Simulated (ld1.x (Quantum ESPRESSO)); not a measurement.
**LDA (PZ) TM dataset for antimony, scalar-relativistic all-electron reference.**

```json
{
 "Element": "Sb (Z = 51)",
 "Generator": "ld1.x (Quantum ESPRESSO) 7.5",
 "Type": "norm-conserving Troullier–Martins (Kleinman–Bylander form)",
 "Functional": "LDA (PZ)",
 "Relativity": "scalar-relativistic",
 "Frozen core": "[Kr]",
 "Valence charge": "15",
 "Reference configuration": "4d10 5s1.5 5p3.5",
 "Partial waves": "5s (bound): rc 1.85 bohr; 5p (bound): rc 2.25 bohr; 4d (bound): rc 1.00 bohr",
 "Local potential": "all-electron potential smoothed inside 1.20 bohr (lloc = -1)",
 "Core correction": "none"
}
```

All-electron outer shells of the reference configuration (LDA (PZ), scalar-relativistic, ld1.x):

```csv
shell,level (eV),outermost node (bohr),outermost maximum (bohr)
4s,-149.23,0.39,0.73
4p,-102.33,0.39,0.76
4d,-34.25,0.38,0.84
5s,-13.50,0.95,1.88
5p,-5.29,1.04,2.29
```

Results:

| Quantity | Value |
| --- | --- |
| Cutoffs needed | 110 Ry and 140 Ry (the cutoffs (Ry, on a coarse ladder) from which the occupation-weighted sum of valence levels, in a spherical-Bessel basis at the reference potential, stays within 10 and 1 mRy of its value at 400 Ry) |
| Ghost test | ghost states, extra bound levels that the all-electron valence spectrum of the same l lacks: s at -194.3 eV, p at -51.3 eV; a true bound ghost makes a file unfit for plane-wave use (spherical-Bessel basis up to 400 Ry, 20 bohr box) |
| Configuration tests | 2 of 9 tests not solved or not reliable; not counted: 4d9 5s2 5p3 (solver errors, printed error -2144 eV); 4d9 5s2 5p4 (solver errors, printed error -2132 eV) |

Generation and tests took about 3 s on one core of a shared server CPU.
